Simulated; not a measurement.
Reactions of AlBH6N2, SMILES `N[B](N)[AlH2]`.

Computed with an electronic-structure code on PBE0-D4/def2-TZVP structures; ΔE is electronic, products minus reactants. CBS: MP2 limit from def2 TZ/QZ plus the TZ coupled-cluster correction, frozen cores. This one scheme is used for every species. Functionals use def2-TZVPP. def2 core potentials past Kr. For Sn outer-core shells are correlated without core-valence functions, which leaves a few kJ/mol of doubt a bond. Each species was taken in one conformer, which may not be the lowest. Close contacts that the SMILES don't draw, and that count in the energies: F···Al 2.07 Å in `C[CH]([AlH2])[SiH2]F`; Al···F 2.01 Å in `CB(F)[NH][AlH2]`; H···Al 1.82 Å in `[AlH2][SiH2][O][AlH][SiH3]`.

```tsv
reaction	r2SCAN-D4 (eV)	PBE0-D4 (eV)	PBE-D4 (eV)	CCSD(T)/CBS(def2) (eV)
`N[B](N)[AlH2]` + `O[SiH3]` → `NB(N)O[SiH3]` + `[AlH3]`	-1.44	-1.35	-1.24	-1.44
`N[B](N)[AlH2]` + `NBO` → `OB[NH][AlH2]` + `NBN`	-1.26	-1.15	-1.10	-1.28
`N[B](N)[AlH2]` + `C[O][SnH2][OH]` → `COB(N)N` + `[OH][SnH2][AlH2]`	-1.61	-1.62	-1.52	-1.56
`N[B](N)[AlH2]` + `CC[SiH2]F` → `C[CH]([AlH2])[SiH2]F` + `NBN`	-0.59	-0.52	-0.49	-0.56
`N[B](N)[AlH2]` + `CB(N)F` → `CB(F)[NH][AlH2]` + `NBN`	-1.36	-1.21	-1.15	-1.37
`N[B](N)[AlH2]` + `[SiH3][O][AlH][SiH3]` → `[AlH2][SiH2][O][AlH][SiH3]` + `NBN`	-1.01	-1.02	-1.06	-0.80
`N[B](N)[AlH2]` + `[NH2][AlH2]` → `[AlH2][NH][AlH2]` + `NBN`	-1.40	-1.29	-1.23	-1.41
`N[B](N)[AlH2]` + CH₄ → `CB(N)N` + `[AlH3]`	-0.21	-0.18	-0.11	-0.25
`N[B](N)[AlH2]` + CH₃OH → `C[O][AlH2]` + `NBN`	-1.83	-1.68	-1.64	-1.81
```

Largest T1 diagnostic: 0.015, for `[AlH2][SiH2][O][AlH][SiH3]`.

Wall-clock times of runs on species here (4 to 13 atoms): PBE-D4/def2-TZVPP single point (22 runs), 0.3 to 4.7 s each on 2 to 4 threads; PBE0-D4/def2-TZVP vibrational analysis (20 runs), 1.7 s to 5 min each on 2 to 4 threads, plus one NVIDIA H100 GPU for one of the runs. They ran on various AMD EPYC, Arm Neoverse and Intel Xeon processors (where recorded). Some hosts and some GPUs were shared with other jobs. The program was a development build.
